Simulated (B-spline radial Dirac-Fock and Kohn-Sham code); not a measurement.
# X-ray scattering factor of Bk⁹⁺

System: berkelium as Bk⁹⁺, [Xe] 4f14 5d10 5f6 6s2 6p2.

The run's input, task.json:

```json
{"items": [{
  "Z": 97,
  "q": 9,
  "cfg": [[1, 0, 2], [2, 0, 2], [2, 1, 6], [3, 0, 2], [3, 1, 6], [3, 2, 10], [4, 0, 2], [4, 1, 6], [4, 2, 10], [4, 3, 14], [5, 0, 2], [5, 1, 6], [5, 2, 10], [5, 3, 6], [6, 0, 2], [6, 1, 2]],
  "A": 247,
  "rrms": 5.8153,
  "do": ["scatter"],
  "s": [0.0, 0.05, 0.1, 0.15, 0.2, 0.25, 0.3, 0.35, 0.4, 0.45, 0.5, 0.6, 0.7, 0.8, 0.9, 1.0, 1.1, 1.2, 1.4, 1.6, 1.8, 2.0, 2.5, 3.0, 3.5, 4.0, 5.0, 6.0],
  "pz": [0, 0.1, 0.14, 0.21, 0.3, 0.42, 0.61, 0.87, 1.2, 1.8, 2.6, 3.7, 5.3, 7.6, 11.0, 16.0, 22.0, 32.0, 46.0, 66.0, 95.0],
  "hv_scatter": [1000, 2000, 5000, 8047.8, 17479.3, 30000, 100000, 200000]
}]}
```

Launch: `python xray_run.py task.json out`

Method: configuration-average Dirac-Fock orbitals. Computed with a radial atomic solver. f₀ is the Fourier transform of the spherical electron density, S the Waller-Hartree incoherent function, and s = sin θ/λ. The electron scattering factor follows from the Mott-Bethe formula f_e = 0.023934 Å⁻¹·(Z − f₀)/s².

| s (Å⁻¹) | f₀ | S | f_e (Å) |
| --- | --- | --- | --- |
| 0 | 88.000 | 0.000 | – |
| 0.05 | 87.453 | 0.547 | 91.397 |
| 0.1 | 85.867 | 2.065 | 26.645 |
| 0.15 | 83.393 | 4.245 | 14.475 |
| 0.2 | 80.246 | 6.729 | 10.025 |
| 0.25 | 76.669 | 9.236 | 7.786 |
| 0.3 | 72.889 | 11.616 | 6.412 |
| 0.35 | 69.096 | 13.832 | 5.452 |
| 0.4 | 65.425 | 15.909 | 4.723 |
| 0.45 | 61.960 | 17.890 | 4.142 |
| 0.5 | 58.742 | 19.810 | 3.663 |
| 0.6 | 53.071 | 23.519 | 2.921 |
| 0.7 | 48.317 | 27.042 | 2.378 |
| 0.8 | 44.301 | 30.346 | 1.971 |
| 0.9 | 40.860 | 33.438 | 1.659 |
| 1 | 37.862 | 36.331 | 1.415 |
| 1.1 | 35.199 | 39.013 | 1.222 |
| 1.2 | 32.793 | 41.459 | 1.067 |
| 1.4 | 28.542 | 45.630 | 0.836 |
| 1.6 | 24.891 | 49.033 | 0.674 |
| 1.8 | 21.808 | 51.966 | 0.555 |
| 2 | 19.304 | 54.618 | 0.465 |
| 2.5 | 15.241 | 60.461 | 0.313 |
| 3 | 13.020 | 65.291 | 0.223 |
| 3.5 | 11.327 | 69.036 | 0.167 |
| 4 | 9.731 | 71.856 | 0.131 |
| 5 | 7.098 | 75.800 | 0.086 |
| 6 | 5.573 | 78.522 | 0.061 |

f₀ starts at the number of electrons, 88, and has fallen to half at s ≈ 0.81 Å⁻¹. The sum of ⟨r²⟩ over the electrons is 29.93 bohr². For an ion f_e diverges as s goes to zero, because of the net charge.
